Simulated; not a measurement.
Reactions of CH$_{6}$AlClOSi (`[OH][Al]([Cl])[CH2][SiH3]`).

Computed with an electronic-structure code on PBE0-D4/def2-TZVP structures; ΔE is electronic, products minus reactants. CCSD(T)/CBS is the MP2 limit (def2-TZVPP, def2-QZVPP) plus CCSD(T) − MP2 in def2-TZVPP, frozen cores. This one scheme is used for every species, atoms too. For atomizations the MP2-based limit and the directly extrapolated one differ by several kJ/mol either way, and by 10 to 25 for some Ge, Se and Sn compounds, so smaller differences from it don't rank the levels. Functionals use def2-TZVPP. B3LYP here is the variant with VWN-RPA as its local correlation; programs differ in this. No spin–orbit coupling; open shells (•) take unrestricted orbitals. Spin–orbit coupling would lower the free atoms: a little for Al, C, Cl, O, Si. One conformer a species, not always the lowest.

```tsv
reaction	B3LYP-D4 (kJ/mol)	ωB97M-V (kJ/mol)	MP2/CBS(def2) (kJ/mol)	CCSD(T)/CBS(def2) (kJ/mol)
`[OH][Al]([Cl])[CH2][SiH3]` + H₂ → `[SiH3][CH2][AlH][Cl]` + H₂O	126	124	130	123
`[OH][Al]([Cl])[CH2][SiH3]` + `O[SiH3]` → `[OH][Al]([Cl])[O][SiH3]` + `C[SiH3]`	-141	-134	-138	-137
`[OH][Al]([Cl])[CH2][SiH3]` + `OB(O)O` → `OB(O)OC[SiH3]` + `[OH][AlH][Cl]`	137	142	155	146
`[OH][Al]([Cl])[CH2][SiH3]` + NH₃ → `[NH2][Al]([OH])[CH2][SiH3]` + HCl	79	81	83	80
`[OH][Al]([Cl])[CH2][SiH3]` + HCl → `[OH][Al]([Cl])[Cl]` + `C[SiH3]`	-139	-137	-141	-138
`[OH][Al]([Cl])[CH2][SiH3]` + NH₃ → `[NH2][Al]([Cl])[CH2][SiH3]` + H₂O	47	46	44	44
`[OH][Al]([Cl])[CH2][SiH3]` + H₂O → `O[CH2][Al]([OH])[Cl]` + SiH₄	122	129	149	138
`[OH][Al]([Cl])[CH2][SiH3]` → Al• + C• + Cl• + 6 H• + O• + Si•	3817	3853	3915	3855
`[OH][Al]([Cl])[CH2][SiH3]` → `[CH2]` (triplet) + `[OH][Al]([SiH3])[Cl]`	472	491	506	483
`[OH][Al]([Cl])[CH2][SiH3]` + BH₃ → `B[CH2][Al]([OH])[Cl]` + SiH₄	-39	-38	-33	-35
```

Largest T1 diagnostic: 0.018, for Al•.

Wall-clock times of runs on species here (2 to 13 atoms): PBE0-D4/def2-TZVPP single point (21 runs), 0.05 to 8.5 s each on 2 to 4 threads, plus one NVIDIA H100 GPU for one of the runs; PBE0-D4/def2-TZVP vibrational analysis (17 runs), 0.15 s to 5.2 min each on 2 to 4 threads. They ran on various AMD EPYC, Arm Neoverse and Intel Xeon processors (where recorded). Some hosts and some GPUs were shared, so the times are rough. The program was a development build.
